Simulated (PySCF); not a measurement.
Simulated outer-valence photoelectron spectrum of `C#CBF`. The calculation used EOM-IP-CCSD/aug-cc-pVDZ in PySCF, restricted Hartree–Fock reference, 4 core orbitals frozen, non-relativistic, gas phase, PBE0-D3(BJ)/def2-SVP geometry.

Each root has a Gaussian of 0.6 eV full width with its one-hole share as area; cross sections and vibrations are left out, and the highest printed point is 100.

```csv
ionisation energy (eV),intensity
10.6,0
10.8,4
11.0,19
11.2,51
11.4,85
11.6,91
11.8,63
12.0,27
12.2,7
12.4,3
12.6,12
12.8,34
13.0,53
13.2,44
13.4,20
13.6,5
13.8,1
14.0,0
14.2,0
14.4,0
14.6,0
14.8,0
15.0,0
15.2,0
15.4,0
15.6,0
15.8,3
16.0,18
16.2,54
16.4,94
16.6,100
16.8,79
17.0,66
17.2,54
17.4,29
17.6,9
17.8,3
18.0,8
18.2,26
18.4,48
18.6,48
18.8,26
19.0,8
19.2,1
19.4,0
```

Where are the maxima, and how many lines lie under the curve?

4 maxima, at 11.5, 13.0, 16.5 and 18.5 eV, from 7 lines. At this width some lines have no maximum of their own.

List the lines with their holes.

| E (eV) | leading hole (HF orbital) | area | Koopmans (eV) |
| --- | --- | --- | --- |
| 11.39 | HOMO | 0.96 | 11.31 |
| 11.67 | HOMO-1 | 0.96 | 11.51 |
| 13.04 | HOMO-2 | 0.95 | 14.35 |
| 16.41 | HOMO-4 | 0.94 | 18.54 |
| 16.59 | HOMO-3 | 0.94 | 18.30 |
| 17.12 | HOMO-5 | 0.94 | 19.37 |
| 18.50 | HOMO-6 | 0.92 | 20.61 |

The widest gap, 3.37 eV, lies between 13.04 and 16.41 eV. Only orbitals with −ε under 21 eV, eight at most, were ionised, so the high end of the curve may lack lines.

On an Intel Xeon Platinum 8559C with one thread, no GPU, shared host, this took 3.5 min and 1.3 GiB of memory at its peak.
